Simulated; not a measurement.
The same group exchange along the group B, Al, Ga.

Gas-phase electronic energies from the program, PBE0-D4/def2-TZVP geometries. CBS: MP2 limit from def2 TZ/QZ plus the TZ coupled-cluster correction, frozen cores. This one scheme is used for every species. For Ga outer-core shells are correlated without core-valence functions, which leaves a few kJ/mol of doubt a bond. Scalar relativity is left out up to krypton. One conformer a species, not always the lowest. Close contacts that the SMILES don't draw, and that count in the energies: S···Ga 2.84 Å in `[CH3][GaH][SiH2]S`.

```json
{"reaction": "`CB[SiH2]S` + `C[SiH3]` → `C[SiH2][SiH2]S` + `BC`", "HF/CBS(def2) (kcal/mol)": "-2.9", "CCSD(T)/CBS(def2) (kcal/mol)": "-3.6"}
{"reaction": "`[CH3][AlH][SiH2]S` + `C[SiH3]` → `C[SiH2][SiH2]S` + `[CH3][AlH2]`", "HF/CBS(def2) (kcal/mol)": "2.3", "CCSD(T)/CBS(def2) (kcal/mol)": "1.3"}
{"reaction": "`[CH3][GaH][SiH2]S` + `C[SiH3]` → `C[SiH2][SiH2]S` + `[CH3][GaH2]`", "HF/CBS(def2) (kcal/mol)": "-0.9", "CCSD(T)/CBS(def2) (kcal/mol)": "4.0"}
```

Largest T1 diagnostic: 0.013, for `[CH3][GaH][SiH2]S`.

Wall-clock times of runs on species here (7 to 12 atoms): PBE0-D4/def2-TZVP relaxation (8 runs), 2.9 to 85 s each; PBE0-D4/def2-TZVP vibrational analysis (6 runs), 18 s to 2.7 min each. They ran on 2 to 4 threads of Arm Neoverse V1 or Arm Neoverse V2 (where recorded). Some hosts were shared, so the times are rough. The program was a development build.
